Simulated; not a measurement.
Gas-phase electronic energies from the program, PBE0-D4/def2-TZVP geometries. CBS: MP2 limit from def2 TZ/QZ plus the TZ coupled-cluster correction, frozen cores. Functionals use def2-TZVPP. One conformer a species, not always the lowest.

Consider the ligand exchange at the Si–S bond: `CSCS[SiH3]` + `CSBO` → `CSBO[SiH3]` + `CSCS`.

`CSCS[SiH3]`:

Z-matrix (Å, degrees):
```
C
S 1 1.794
H 1 1.091 2 110.5
H 1 1.091 2 111.2 3 -122.3
H 1 1.090 2 106.8 3 118.8
C 2 1.791 1 100.5 3 56.8
S 6 1.824 2 116.4 1 -61.8
H 6 1.092 2 110.9 1 59.4
H 6 1.091 2 105.6 1 176.6
Si 7 2.137 6 100.0 2 -44.3
H 10 1.486 7 103.4 6 -164.0
H 10 1.484 7 113.5 6 78.4
H 10 1.485 7 110.7 6 -45.9
```

`CSBO`:

Cartesian coordinates in Å:
```
C 1.396 -0.677 -0.534
S -0.061 -1.097 0.454
B -1.005 0.425 0.408
O -2.189 0.458 1.067
H 1.328 0.352 -0.885
H 2.290 -0.792 0.077
H 1.457 -1.348 -1.389
H -0.583 1.375 -0.195
H -2.634 1.304 0.996
```

`CSBO[SiH3]`:

Z-matrix (Å, degrees):
```
C
S 1 1.808
H 1 1.089 2 109.2
H 1 1.089 2 109.8 3 120.2
H 1 1.089 2 109.3 3 -119.5
B 2 1.799 1 102.8 3 -121.6
O 6 1.352 2 121.0 1 -179.9
H 6 1.199 2 119.3 1 0.1
Si 7 1.654 6 135.1 2 -0.2
H 9 1.481 7 106.7 6 178.0
H 9 1.484 7 109.9 6 -62.5
H 9 1.484 7 110.0 6 58.5
```

`CSCS`:

Z-matrix (Å, degrees):
```
C
S 1 1.794
H 1 1.092 2 111.3
H 1 1.090 2 107.0 3 119.0
H 1 1.091 2 110.2 3 -122.4
C 2 1.795 1 100.2 3 66.7
S 6 1.811 2 116.8 1 63.3
H 6 1.090 2 106.1 1 -173.4
H 6 1.092 2 110.5 1 -56.8
H 7 1.342 6 96.2 2 58.3
```

```tsv
level	ΔE (kcal/mol)
CAM-B3LYP-D4	-9.0
r2SCANh	-6.5
HF/def2-TZVPP	-13.2
MP2/CBS(def2)	-6.3
```

**Question.** What does CCSD(T)/CBS give? (An estimate is asked.)

**Answer.** Computed: -7.1 kcal/mol. The listed levels differ from it by -1.9, 0.6, -6.1, 0.8 kcal/mol.

**Question.** What do rigid-rotor, harmonic-oscillator terms from PBE0-D4/def2-TZVP frequencies (298.15 K, 1 bar) make of the CCSD(T)/CBS value? (Estimate.)

**Answer.** The calculation gave: ΔZPE = -1.6 kcal/mol, ΔH = -8.5 kcal/mol, ΔS = 15 J/(mol·K), ΔG = -9.6 kcal/mol. Modes under 50 cm⁻¹ make the entropy rough.

Largest T1 diagnostic among the species: 0.013.

Leaving LDA and LC-ωPBE aside and taking each functional with its dispersion term where it has one, the values, not all of them listed here, spread over 6.1 kcal/mol, from BHLYP-D4 to revPBE-D4. At CCSD(T), def2-SVP lies +1.2 kcal/mol from the extrapolated value and def2-TZVPP −0.5 kcal/mol. From BLYP to BHLYP (50 % exact exchange), in def2-TZVPP and without D4, ΔE moves by −1.6 kcal/mol.

CCSD(T)/CBS has its own doubt, a few kJ/mol and more with outer-core shells, so smaller differences from it don't rank the levels.

Wall times of runs on species here (9 to 13 atoms): revPBE-D4/def2-TZVPP single point (4 runs), 1.8 to 3.5 s each; PBE-D4/def2-TZVPP single point (4 runs), 2.3 to 4.3 s each; PBE0-D4/def2-TZVPP single point (4 runs), 2.4 to 6 s each; CCSD(T)/def2-SVP single point (4 runs), 2.2 to 5.5 s each; PBE0-D4/def2-TZVP relaxation (4 runs), 35 to 72 s each; PBE0-D4/def2-TZVP vibrational analysis (4 runs), 1.7 to 3.7 min each. They ran on 2 to 4 threads of Arm Neoverse V1 or Arm Neoverse V2 (where recorded). Some hosts were shared with other jobs. The program was a development build.
